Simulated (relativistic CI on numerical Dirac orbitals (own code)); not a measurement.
**What each ingredient does to the levels of Np²⁺**

Base calculation: Dirac-Coulomb-Breit CI, KLI orbitals optimised for each configuration, QED by a radiative potential, valence Slater integrals scaled by 0.85, P86 correlation energy added to each configuration.

CI space (outside the closed core [Rn]): 5f5, 5f4 7s, 5f4 6d, 5f3 6d 7s, 5f3 7s2, 5f4 8s. Levels of other configurations are missing.

Variants: (1) self-excluded LDA correlation estimate; (2) Slater integrals left unscaled; (3) configuration mixing switched off; (4) only the first 3 configurations. Shifts of the energy above 5f4 6d 6L_11/2, in cm⁻¹, for the lowest level and the first level of each name with at least 55 % of one term (blank where a level changes its place among those of its configuration and J or its character, or is not in the variant):

```tsv
Level	Base	Δ(1)	Δ(2)	Δ(3)	Δ(4)
5f4 6d 6L_11/2	0.0	0.0	0.0	0.0	0.0
5f4 6d 6K_9/2	3052.9	+0.2	+476.1	+5.7	+0.1
5f4 6d 6L_13/2	3256.8	0.0	-77.5	-1.0	0.0
5f4 6d 6K_11/2	5947.9	+0.1	+383.2	+3.8	+0.1
5f5 6H°_5/2	6007.4	-122.5	+1186.5	+4.2	+6.5
5f4 6d 6L_15/2	6493.7	0.0	-71.1	-0.8	0.0
5f5 6H°_7/2	8114.6	-122.6	+1045.1	+1.1	+3.4
5f4 6d 6G_3/2	8169.4	+7.9	+977.1	+380.7	+9.1
5f4 6d 6K_13/2	8630.5	+0.2	+439.3	+6.8	+0.1
5f4 6d 6L_17/2	9590.7	0.0	+50.7	+0.7	0.0
5f5 6H°_9/2	10227.6	-122.6	+999.9	-0.4	+1.9
5f4 6d 6H_5/2	10383.0	+2.8	+1447.0	+126.6	+3.0
5f4 6d 6K_15/2	11144.7	+0.4	+571.7	+13.8	+0.3
5f5 6F°_3/2	11943.0	-122.5	+1746.6	+2.0	+4.3
```

Correlation outside the listed configurations is missing or only estimated: errors of thousands of cm⁻¹ between configurations and terms are usual at this charge. Rates and lifetimes follow the computed energies and can be off by large factors. The fine structure of a lone outer electron comes out too small, for d and f at times inverted, and misplaced configurations move strength between like terms. The computed lowest level isn't the tabulated ground level, which NIST ASD gives as 5f5 6H°5/2.

Ionisation energy from the two ground configurations alone: base 18.85 eV; self-excluded LDA correlation estimate 19.08 eV; Slater integrals left unscaled 18.91 eV. The NIST ASD value (semi-empirical) is 19.7 eV. The gap of more than 2 % comes from missing correlation, or from a tabulated value that is itself an estimate.

LS names give the leading component of a level, which can be under half, so a name can repeat, a term be missing and a line seem to break the LS rules.

Time and hardware: 5 timed runs behind this needed 1 to 1.8 s of wall time each (median 1.8 s), on one thread (processor not recorded).
